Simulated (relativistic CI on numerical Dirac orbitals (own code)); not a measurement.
## Mt LXIV: sensitivity of the levels to the model

Base calculation: Dirac-Coulomb-Breit CI, separate exchange-only KLI orbitals for each configuration, model QED (radiative potential, 1s self-energy scaled to tabulated hydrogen-like ionisation energies), unscaled Slater integrals.

Configuration list (outside the closed core [Ar] 3d10): 4s²4p⁶4d¹⁰, 4s²4p⁶4d⁹4f, 4s²4p⁵4d¹⁰4f, 4s4p⁶4d¹⁰4f, 4s²4p⁶4d⁹5s, 4s²4p⁶4d⁹5p, 4s²4p⁶4d⁹5d, 4s²4p⁵4d¹⁰5s, 4s²4p⁶4d⁹5f, 4s²4p⁵4d¹⁰5p, 4s²4p⁶4d⁹5g, 4s²4p⁶4d⁹6s, 4s²4p⁵4d¹⁰5d, 4s²4p⁶4d⁹6p, 4s4p⁶4d¹⁰5s, 4s²4p⁵4d¹⁰5f, 4s²4p⁶4d⁹6d, 4p⁶4d¹⁰4f², 4p⁶4d⁹4f³, 4p⁵4d¹⁰4f³, 4p⁶4d⁹4f²5s, 4p⁶4d⁹4f²5p, 4p⁶4d⁹4f²5d. Double excitations out of closed p, d and f shells are left out; levels of such configurations are missing from the list, as are those of other unlisted configurations, and high levels can miss mixing partners. These lack a partner that the ground configuration has and come out too high: 4s²4p⁵4d¹⁰5s, 4s²4p⁶4d⁹5f, 4s²4p⁵4d¹⁰5p, 4s²4p⁶4d⁹5g, 4s²4p⁶4d⁹6s.

The lowest level and the first level of each name with at least 55 % of one term (blank where a level has no safe partner in the second run):

```csv
Level,Base (eV),Shift (eV)
4s²4p⁶4d¹⁰ ¹S0,0.00,0.00
4s²4p⁶4d⁹4f ³P°0,361.88,+1.82
4s²4p⁶4d⁹4f ³P°1,368.58,+1.26
4s²4p⁶4d⁹4f ³H°6,411.18,+0.78
4s²4p⁶4d⁹4f ³F°4,420.32,-0.08
4s²4p⁶4d⁹4f ³G°5,423.32,-0.39
4s²4p⁶4d⁹4f ³H°4,502.34,+0.64
4s²4p⁶4d⁹4f ³G°3,515.41,-0.63
4s²4p⁶4d⁹4f ¹P°1,556.29,-6.09
4s²4p⁵4d¹⁰4f ³D1,845.62,+1.16
4s²4p⁵4d¹⁰4f ³G5,890.75,+0.53
4s²4p⁵4d¹⁰4f ³F4,902.29,-0.60
4s²4p⁵4d¹⁰4f ¹D2,903.69,-0.83
4s²4p⁶4d⁹5s ³D3,1168.88,+0.15
4s²4p⁶4d⁹5s ¹D2,1171.08,-0.06
4s²4p⁶4d⁹5s ³D1,1300.02,+0.13
4s²4p⁶4d⁹5s ³D2,1301.46,-0.03
4s²4p⁶4d⁹5p ³F°2,1407.61,+0.26
4s²4p⁶4d⁹5p ³F°4,1584.08,+0.22
4s²4p⁶4d⁹5p ¹P°1,1584.81,+0.34
4s²4p⁵4d¹⁰4f ³G3,1587.05,+0.42
4s²4p⁶4d⁹5p ³D°3,1589.46,-0.33
```

At this charge energies of transitions that change n are usually good to better than 1 %, and those within a shell (Δn = 0) to a few per cent.

**Question.** One thing was changed in a second run, which moved the levels as shown. Which?
A. QED terms removed
B. configuration mixing switched off
C. Breit term removed
D. valence Slater integrals scaled by 0.9

**Answer.** D. Valence Slater integrals scaled by 0.9. Scaling acts on the splittings between terms and on the mixing, and leaves the fine structure of pure LS terms nearly alone; in jj coupling it moves the levels of one term differently.

LS names give the leading component of a level, which can be under half, so a name can repeat, a term be missing and a line seem to break the LS rules.

Two timed runs behind this took 2.8 s of wall time each, on one thread of AMD EPYC 9R14 (Zen 4). The hosts were shared, so the times are rough.
